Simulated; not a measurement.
Results at the PBE0-D4/def2-TZVP geometry: size of the dipole moment (ωB97M-V/def2-TZVPP) 3.00 D; size of the dipole moment (B3LYP/def2-TZVPP) 3.01 D; zero-point energy (PBE0-D4/def2-TZVP) 10.7 kJ/mol.

Task: Which molecule gave them?
A. `C[O][In][OH]`•
B. `CC(C)[S]`•
C. `C[Si](N)N`•
D. `[F][Sn]([F])[I]`•

Result: D. The others give `CC(C)[S]`•: 1.77, 1.80, 245.1; `C[Si](N)N`•: 0.65, 0.70, 232.1; `C[O][In][OH]`•: 2.13, 2.21, 139.5.

B3LYP here is the variant with VWN-RPA as its local correlation; programs differ in this.

Wall-clock times of runs on species here: PBE0-D4/def2-TZVP vibrational analysis (4 runs), 52 s to 2.8 min each. They ran on 4 threads of various Arm Neoverse and Intel Xeon processors. Shared hosts; development build.
